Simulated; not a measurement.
Reactions of CH4BBrS, SMILES `CB(S)Br`.

Calculated with an electronic-structure code (gas phase, PBE0-D4/def2-TZVP geometries, no zero-point term in ΔE). CBS: MP2 limit from def2 TZ/QZ plus the TZ coupled-cluster correction, frozen cores. This one scheme is used for every species, atoms too. Functionals use def2-TZVPP. No spin–orbit coupling; open shells (•) take unrestricted orbitals. Spin–orbit coupling would lower the free atoms: clearly for Br. Elements past krypton have def2 core potentials. Bonds to Br, In, Zn are less sure, by a few kJ/mol each and by 10 to 20 or more in all where they break to atoms, as the def2 sets lack core-valence functions. Scalar relativity is left out up to krypton. Each species was taken in one conformer, which may not be the lowest.

```csv
reaction,PBE0-D4 (kcal/mol),MP2/CBS(def2) (kcal/mol),CCSD/CBS(def2) (kcal/mol),ωB97M-V (kcal/mol)
`CB(S)Br` + NH₃ → `CB(N)Br` + H₂S,-11.6,-10.8,-12.7,-13.2
`CB(S)Br` + NH₃ → `CB(N)S` + HBr,-6.6,-4.4,-6.4,-7.4
`CB(S)Br` + `C[O][In]([NH2])[F]` → `COB(C)Br` + `[NH2][In]([F])[SH]`,-33.8,-32.2,-33.4,-34.5
`CB(S)Br` → `C[B]S`• + Br•,105.3,114.8,106.2,106.9
`CB(S)Br` + CH₃OH → `COB(S)Br` + CH₄,-28.2,-29.3,-28.7,-29.4
`CB(S)Br` + `CF` → `CB(Br)CF` + H₂S,18.4,19.9,17.5,16.9
`CB(S)Br` + `COC=C(O)O` → `COB(S)Br` + `CC=C(O)O`,-33.2,-36.0,-34.9,-34.0
`CB(S)Br` + `C[S][Zn][SH]` → `CSB(C)Br` + `[SH][Zn][SH]`,-6.0,-6.5,-6.1,-6.1
`CB(S)Br` + `C[CH]([AlH2])CN` → `NB(S)Br` + `CC[CH](C)[AlH2]`,-31.4,-32.1,-31.4,-31.8
`CB(S)Br` + `F[CH2][AlH][SiH3]` → `CB(Br)CF` + `[SiH3][AlH][SH]`,-17.0,-17.0,-17.8,-17.2
```

(1) Give the CCSD(T)/CBS values in the same order. (An estimate is asked.)

Largest T1 diagnostic: 0.016, for `C[O][In]([NH2])[F]`.

## Answers

(1) The program gave: -11.8, -5.8, -32.6, 109.2, -28.9, 18.1, -34.8, -6.3, -31.2, -17.3 kcal/mol.

Wall times of runs on species here (2 to 16 atoms): PBE0-D4/def2-TZVPP single point (25 runs), 0.25 to 7 s each on 2 to 4 threads; PBE0-D4/def2-TZVP vibrational analysis (18 runs), 1.7 s to 5.1 min each on 2 to 4 threads, plus one NVIDIA H100 GPU for 2 of the runs. They ran on various AMD EPYC, Arm Neoverse and Intel Xeon processors (where recorded). Some hosts and some GPUs were shared, so the times are rough. The program was a development build.
